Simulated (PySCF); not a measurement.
# A survey of $^{33}$S NMR shifts

Non-relativistic Hamiltonian, a single conformation, rapidly exchanging positions averaged, gas phase. Structure optimised with GFN2-xTB; shielding tensors at PBE0/pcSseg-1 (GIAO); PySCF.

Shieldings were converted by a linear fit to measured shifts: $^{33}$S (scatter 33.3 ppm rms vs sulfate, solution or neat liquid). Occasional misses reach two or three times the rms, and more in compound classes unlike the fitted ones.

(1) Give the $^{33}$S shifts of `FC1=C(C(F)(F)F)[P@@H]1=S`, `CN[SiH2]SCC(C)C`, `C[SiH2]N[Si@](N)(S)N(C)C`.

(2) Order these by $^{33}$S shift, lowest first.
A. O=S(=O)(O)[C@@]1([SiH3])C=CO[SiH2]1
B. CC(C)([SiH2]N)SCC#N
C. CC(C)(CN)CS[SiH3]
D. CC(C)CN(C)[SiH2]S

Answers

(1) 
```json
{"compound": "FC1=C(C(F)(F)F)[P@@H]1=S", "environment": "sulfur bonded to P", "δ (ppm)": "-475"}
{"compound": "CN[SiH2]SCC(C)C", "environment": "sulfur bonded to C, Si", "δ (ppm)": "-478"}
{"compound": "C[SiH2]N[Si@](N)(S)N(C)C", "environment": "sulfur bonded to Si, H", "δ (ppm)": "-494"}
```

(2) D (-558 ppm, sulfur bonded to Si, H), C (-515 ppm, sulfur bonded to C, Si), B (-226 ppm, sulfide sulfur), A (4 ppm, sulfonyl sulfur).

Cost: 7 timed runs behind this (PBE0/pcSseg-1 NMR shielding; inputs of 10 to 24 atoms) took 42 s to 2.1 min of wall time each (median 90 s), on one thread of Arm Neoverse N1 or Intel Xeon at 2.5 GHz. The hosts were shared with other jobs.
